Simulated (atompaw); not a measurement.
## Building the PAW (atompaw) potential for In (Z = 49) (PBEsol, non-relativistic).

In (Z = 49), PAW, made with atompaw 4.2.0.5 (PBEsol, non-relativistic). Core [Kr] 4d10, reference 5s1 5p0 (charge +2). Waves: 5s (bound): rc 2.80 bohr; 5s channel at 1.45 Ry: rc 2.25 bohr; 5p (bound, empty): rc 2.80 bohr; 5p channel at -0.3 Ry: rc 2.80 bohr. Local part: troulliermartins scheme with l = 2 at 0 Ry, radius 1.90 bohr. Core correction: smooth core density matched at 2.00 bohr. Augmentation charge: gaussian compensation charge, radius 2.20 bohr; PAW radius 2.80 bohr; waves and projectors: custom rrkj gramschmidtortho.

All-electron outer shells of the reference configuration (PBEsol, non-relativistic, ld1.x):

| shell | level (eV) | outermost node (bohr) | outermost maximum (bohr) |
| --- | --- | --- | --- |
| 5s | -22.64 | 1.06 | 2.11 |
| 5p | -15.99 | 1.14 | 2.48 |

Does this generation succeed?

No. atompaw 4.2.0.5 stopped with "atompaw: The overlap operator has at least one negative eigenvalue!": the overlap operator built from these waves and projectors is not positive definite.

Time and hardware: the atompaw run behind this lasted 0.21 s of wall time on one thread (processor not recorded).
